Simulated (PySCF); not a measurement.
Compound: C6H10FSi (doublet state).
Geometry (GFN2-xTB, Å), atoms numbered from 1 in this order:
```xyz
18
C6H10FSi angstrom
C      2.0948   -1.3729    0.2416
C      2.3350    0.0609    0.2843
C      1.7072    1.1927    0.2346
Si    -0.1822    1.4247    0.0373
C     -1.0392    0.3381   -1.2897
C     -1.8656   -0.3758   -0.2110
F     -1.6399   -1.7398   -0.2201
C     -1.3207    0.2762    1.0677
H      2.4790   -1.8401    1.1490
H      1.0295   -1.6129    0.1524
H      2.6185   -1.8109   -0.6089
H      2.2477    2.1275    0.3006
H     -0.5642    2.8393    0.0321
H     -1.6535    0.8352   -2.0354
H     -0.3939   -0.3645   -1.8115
H     -2.9459   -0.2559   -0.3365
H     -2.0978    0.7411    1.6680
H     -0.8175   -0.4564    1.6938
```

The hyperfine couplings belong to this conformer and change with its torsions.

As a line formula: `[C](=C/[Si@H]1C[C@H](C1)F)/C` [radical].

Method used: UKS B3LYP, pcH-1 on C F H Si, non-relativistic, mean-field spin-orbit, GIAO (PySCF). One conformer (not necessarily the lowest) at the GFN2-xTB geometry, without solvent, vibrations or thermal averaging. Couplings are sensitive to structure, and on GFN2-xTB geometries they can be far from those on DFT ones. The SCF solution wasn't tested for stability.

Principal values of hyperfine tensors in MHz (contact, dipolar and spin–orbit terms together), for some of the nuclei:

| atom | isotope | A1 | A2 | A3 |
| --- | --- | --- | --- | --- |
| C2 | 13C | 188.69 | 207.63 | 404.74 |
| H12 | 1H | 134.83 | 135.83 | 153.53 |
| Si4 | 29Si | -165.14 | -125.90 | -124.60 |
| H10 | 1H | 132.73 | 137.16 | 145.44 |
| H11 | 1H | 16.87 | 18.39 | 35.20 |
| C1 | 13C | 15.50 | 15.58 | 29.89 |
| H13 | 1H | 16.01 | 17.40 | 20.76 |
| C3 | 13C | -34.82 | -17.60 | -1.72 |

Q: Give the isotropic coupling of each nucleus in MHz and in mT (g = 2.0022), and the anisotropic part.

A: a_iso is a third of the trace, T = A − a_iso, and a(mT) = a(MHz)/(g × 13.996). The tensors hold a spin–orbit part: the run splits a_iso into a_FC + a_SO, and T includes its anisotropic share.

| atom | a_iso (MHz) | a_FC | a_SO | a_iso (mT) | T1 | T2 | T3 |
| --- | --- | --- | --- | --- | --- | --- | --- |
| C2 | 267.02 | 267.14 | -0.12 | 9.529 | -78.33 | -59.39 | 137.72 |
| H12 | 141.40 | 141.40 | -0.01 | 5.046 | -6.57 | -5.57 | 12.13 |
| Si4 | -138.55 | -138.72 | 0.18 | -4.944 | -26.59 | 12.64 | 13.95 |
| H10 | 138.45 | 138.45 | 0.00 | 4.940 | -5.71 | -1.28 | 6.99 |
| H11 | 23.49 | 23.49 | 0.00 | 0.838 | -6.62 | -5.10 | 11.71 |
| C1 | 20.33 | 20.32 | 0.00 | 0.725 | -4.82 | -4.74 | 9.57 |
| H13 | 18.06 | 18.05 | 0.00 | 0.644 | -2.05 | -0.65 | 2.70 |
| C3 | -18.05 | -18.04 | -0.01 | -0.644 | -16.77 | 0.45 | 16.33 |

Q: What spin density at the nucleus of C2 lies behind its contact coupling (g_N = 1.40482)?

A: a_FC = (2μ0/3) gₑ μB g_N μN ρ(0)/(2S·h) = 800.24 MHz × g_N × ρ(0)/(2S), with ρ in bohr⁻³. With a_FC = 267.14 MHz and 2S = 1, ρ(0) = 0.2376 bohr⁻³.

Q: H9 (1H, g_N = 5.58569) isn't in the table. Its spin density at the nucleus is 0.005955 bohr⁻³. What is its contact coupling?

A: By the same relation, a_FC = 26.6 MHz. Its full tensor has the principal values 19.97, 21.44, 38.45 MHz.

Q: Name the largest traceless tensor T of the table and describe it.

A: C2: -78.3, -59.4, 137.7 MHz (the dipolar term alone has -78.2, -59.4, 137.6), rhombic: the two smaller values differ by 14 % of the largest.

Q: What first-order splitting does C2 cause when the field lies along A1, A2 or A3 of its tensor (g taken as isotropic, no quadrupole term)?

A: 2 lines (I = 1/2), spaced by |A_i|/(g × 13.996): 6.73, 7.41, 14.44 mT along the axes of A1, A2 and A3.

Time and hardware: the PySCF run behind this (18 atoms in its input) took 2.2 min of wall time on one thread of Arm Neoverse V2, with a peak memory of 0.98 GiB. The host was shared with other jobs.
